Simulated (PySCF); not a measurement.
The PySCF input:
```python
from pyscf import gto, scf, mcscf
import numpy

mol = gto.Mole()
mol.atom = '''
    C     2.560606   -0.007073   -0.238776
    C     1.106287    0.252624   -0.579897
    S     0.038089   -0.230263    0.827561
    C    -1.553677    0.474351    0.280217
    C    -2.193098   -0.309231   -0.850637
    H     2.850382    0.563015    0.640595
    H     3.196441    0.283569   -1.072749
    H     2.716469   -1.062629   -0.029508
    H     0.930452    1.312665   -0.769247
    H     0.802839   -0.330055   -1.450228
    H    -1.374642    1.513101   -0.000620
    H    -2.182362    0.450852    1.169773
    H    -2.314900   -1.350947   -0.563325
    H    -1.582579   -0.265909   -1.749864
    H    -3.172224    0.106516   -1.081247
'''
mol.basis = 'sto-3g'
mol.charge = 0
mol.spin = 0
mol.verbose = 4
mol.build()

mf = scf.RHF(mol)
mf.kernel()
mc = mcscf.CASSCF(mf, 8, 8)
mc.fix_spin_(ss=0.0)
mc.kernel()
occ = numpy.linalg.eigvalsh(mc.fcisolver.make_rdm1(mc.ci, mc.ncas, mc.nelecas))[::-1]
ss = mc.fcisolver.spin_square(mc.ci, mc.ncas, mc.nelecas)[0]
print('natural occupations', occ.round(4), ' <S^2>', round(ss, 4))
```

### Question
Predict the natural occupations of the active orbitals from CASSCF(8,8)/STO-3G (PySCF).

### Answer
1.98, 1.98, 1.97, 1.96, 0.04, 0.03, 0.02, 0.02

### Question
What is the computed SCF-reference Mulliken (on the basis functions themselves) charges in atom order (CASSCF(8,8)/STO-3G)?

### Answer
C1 -0.18, C2 -0.18, S3 0.12, C4 -0.18, C5 -0.18, H6 0.06, H7 0.06, H8 0.06, H9 0.05, H10 0.06, H11 0.06, H12 0.06, H13 0.06, H14 0.06, H15 0.06

### Question
What is the computed nuclear repulsion energy (CASSCF(8,8)/STO-3G)?

### Answer
236.1562 Eh

### Question
Predict the total energy from CASSCF(8,8)/STO-3G.

### Answer
-548.7154 Eh

### Question
Predict the number of basis functions from CASSCF(8,8)/STO-3G.

### Answer
39

### Question
Give the SCF-reference dipole moment at the level CASSCF(8,8)/STO-3G.

### Answer
0.95 D
